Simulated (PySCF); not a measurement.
NICS in isomers of C7H10N2.

Definitions: NICS(0) = −σiso at the ring centroid; NICS(1) = −σiso and NICS(1)zz = −σzz at ±1 Å along the ring normal z. Level: GIAO PBE0/pcSseg-1 (PySCF, non-relativistic, gas phase) on the GFN2-xTB geometries, one conformer each. Atom numbers follow the mapped SMILES.

Question: Order these rings by mean NICS(1)zz, lowest (most negative) first (ppm).
A. ring N3–N4–C5–C6–C7 in `[CH2:1]=[CH:2][n:3]1[n:4][cH:5][cH:6][c:7]1[CH2:8][CH3:9]`
B. ring C4–C5–C6–C7–C8–N9 in `[CH3:1][N:2]([CH3:3])[c:4]1[cH:5][cH:6][cH:7][cH:8][n:9]1`
C. ring C2–C3–C4–N5–N6 in `[CH3:1][c:2]1[cH:3][cH:4][n:5][n:6]1[CH:7]1[CH2:8][CH2:9]1`
D. ring N4–N5–C6–C7–C8 in `[CH2:1]=[CH:2][CH2:3][n:4]1[n:5][cH:6][cH:7][c:8]1[CH3:9]`

Answer: D (-30.0), C (-28.8), A (-26.4), B (-22.1).

| SMILES | ring | NICS(0) | NICS(1) | NICS(1)zz | HOMA | rms pucker (Å) | ring atoms with four or more neighbours |
| --- | --- | --- | --- | --- | --- | --- | --- |
| C=CCn1nccc1C | 5-membered ring with 2 N; formal bonds all aromatic | -13.0 | -11.7 | -30.0 | 0.96 | 0.00 | 0 |
| Cc1ccnn1C1CC1 | 5-membered ring with 2 N; formal bonds all aromatic | -12.6 | -11.6 | -28.8 | 0.96 | 0.00 | 0 |
| C=Cn1nccc1CC | 5-membered ring with 2 N; formal bonds all aromatic | -11.1 | -10.7 | -26.4 | 0.93 | 0.00 | 0 |
| CN(C)c1ccccn1 | 6-membered ring with N; formal bonds all aromatic | -6.0 | -9.3 | -22.1 | 0.97 | 0.00 | 0 |

NICS(0) gives the same order. The isotropic NICS(1) gives the same order. HOMA uses Krygowski's 1993 parameters. NICS(1) and NICS(1)zz are means over the two faces.

Run times: 4 timed runs behind this (PBE0/pcSseg-1 NMR shielding; inputs of 19 atoms) took 32 s to 1.8 min of wall time each, on one thread of Arm Neoverse V1 (where recorded). Some hosts were shared with other jobs, which can slow a run.
